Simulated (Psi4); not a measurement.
Someone meant to run CAM-B3LYP/6-31G (Psi4) on H$_{6}$AlO$_{2}$Si$_{2}$ (SMILES [SiH3][O][Al+][O][SiH3]), charge +1, singlet, geometry from GFN2-xTB (such geometries of metal compounds can be far from the true shape).

The Psi4 input:
```
memory 2 GB

molecule {
1 1
Al    0.00000000   -0.00000000   -0.00000000
O    -1.35076414    0.16845009    0.86244077
Si   -2.81839043    0.35147375    1.79949611
H    -2.60943543   -0.64800399    2.84364877
H    -3.83169504    0.04015784    0.79492213
H    -2.71613638    1.74982381    2.20819395
O     1.35076414   -0.16845009   -0.86244077
Si    2.81839043   -0.35147375   -1.79949611
H     2.37190485   -1.27348421   -2.84037077
H     3.72579932   -0.89679443   -0.79346074
H     3.05956268    1.02830098   -2.21293335
}

set {
  basis 6-31g
  scf_typ df
}

energy('cam-b3lyp')
print_variables()
```

The log (banner, timings and long lists left out):

```
Error: option SCF_TYP is not contained in the list of available options.

Error: option SCF_TYP is not contained in the list of available options.

Did you mean? SCF_TYPE SCS_TYPE

Did you mean? SCF_TYPE SCS_TYPE

Traceback (most recent call last):
  File "psi4", line 375, in <module>
  File "<string>", line 31, in <module>

RuntimeError:
Fatal Error: SCF_TYP is not a valid option.
The most recent 5 function calls were:

psi::PsiException::PsiException(std::__cxx11::basic_string<char, std::char_traits<char>, std::allocator<char> >, char const*, int)

Printing out the relevant lines from the Psithon --> Python processed input file:
    H     3.72579932   -0.89679443   -0.79346074
    H     3.05956268    1.02830098   -2.21293335
    """)
    core.IO.set_default_namespace("")
    core.set_global_option("BASIS", "6-31g")
--> core.set_global_option("SCF_TYP", "df")
    energy('cam-b3lyp')
    print_variables()

!----------------------------------------------------------------------------------!
!                                                                                  !
! Fatal Error: SCF_TYP is not a valid option.                                      !
! The most recent 5 function calls were:                                           !
! psi::PsiException::PsiException(std::__cxx11::basic_string<char,                 !
!     std::char_traits<char>, std::allocator<char> >, char const*, int)            !
!                                                                                  !
!----------------------------------------------------------------------------------!
```

**Question.** Find the mistake and give the fix.

**Answer.** An option was typed that Psi4 doesn't have. The program stops before any SCF cycle: `Fatal Error: SCF_TYP is not a valid option.`. Mend: drop it, or use the name from the manual with a value that fits.
```diff
   basis 6-31g
-  scf_typ df
 }
```
The mended run converges to -975.10142 Eh.
